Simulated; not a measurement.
Cost and result for the atomization energy of `[F][Al]1[CH2][SiH2]1` (8 atoms, 8 bonds).

| atom | x (Å) | y (Å) | z (Å) |
| --- | --- | --- | --- |
| F1 | 0.824 | 0.472 | -2.954 |
| Al2 | 0.466 | 0.108 | -1.392 |
| C3 | -0.600 | 0.704 | 0.098 |
| Si4 | 0.406 | -0.847 | 0.713 |
| H5 | -1.634 | 0.391 | -0.116 |
| H6 | -0.628 | 1.610 | 0.702 |
| H7 | 1.509 | -0.453 | 1.633 |
| H8 | -0.342 | -1.984 | 1.316 |

Charge 0, multiplicity 1. The geometry is a stationary point of PBE0-D4/def2-TZVP. Program: an electronic-structure code. All runs use 2 threads of an Intel Xeon 6975P-C on a shared host. Times are those of one run each, without the atoms' runs, and a repeat can differ threefold. Electronic energies, without spin–orbit coupling; frozen cores. CCSD(T)/CBS adds CCSD(T) − MP2 in def2-TZVPP to the MP2 limit, and its time is that of the two runs behind it. T1 = 0.014.

CCSD(T)/CBS is a level of theory with its own doubt, some kJ/mol a heavy atom from the limit and from the frozen cores, so smaller differences don't rank the functionals.

| level | functions | wall time | atomization (kJ/mol) | difference from CCSD(T)/CBS | per bond |
| --- | --- | --- | --- | --- | --- |
| LDA (SPW92)/def2-TZVPP | 202 | 0.8 s | 3036.3 | 346.2 | 43.3 |
| revPBE-D4/def2-TZVPP | 202 | 1.2 s | 2644.9 | -45.2 | -5.7 |
| BLYP-D4/def2-TZVPP | 202 | 1.2 s | 2654.4 | -35.7 | -4.5 |
| CCSD(T)/def2-SVP | 84 | 1.2 s | 2512.0 | -178.1 | -22.3 |
| PBE0-D4/def2-TZVPP | 202 | 1.6 s | 2668.8 | -21.3 | -2.7 |
| BHLYP-D4/def2-TZVPP | 202 | 1.7 s | 2599.4 | -90.7 | -11.3 |
| CAM-B3LYP-D4/def2-TZVPP | 202 | 1.9 s | 2679.3 | -10.8 | -1.4 |
| r2SCAN-D4/def2-TZVPP (with forces) | 202 | 2.5 s | 2699.9 | 9.8 | 1.2 |
| PBE-QIDH/def2-TZVPP | 202 | 3 s | 2663.3 | -26.8 | -3.3 |
| ωB97M-V/def2-TZVPP (with forces) | 202 | 6 s | 2684.7 | -5.4 | -0.7 |
| MP2/def2-QZVPP | 374 | 11 s | 2706.5 | 16.4 | 2.1 |
| CCSD(T)/def2-TZVPP | 202 | 18 s | 2614.7 | -75.4 | -9.4 |
| CCSD(T)/CBS(def2) | – | 29 s | 2690.1 | 0.0 | 0.0 |

At CCSD(T), def2-SVP lies −178.1 kJ/mol from the extrapolated value and def2-TZVPP −75.4 kJ/mol: correlation converges slowly with the basis, and small sets miss more of it in the bonded molecule than in its fragments. The D4 term adds +24.1 kJ/mol with B3LYP and +12.5 kJ/mol with PBE0; it sums over pairs of atoms, weighted by their polarisabilities, and B3LYP, whose exchange is more repulsive, gets the larger term. From PBE to PBE0 (25 % exact exchange), in def2-TZVPP and without D4, the atomization energy moves by −37.6 kJ/mol: exact exchange takes away binding that semilocal exchange gives to molecules.

B3LYP here is the variant with VWN-RPA as its local correlation; programs differ in this.
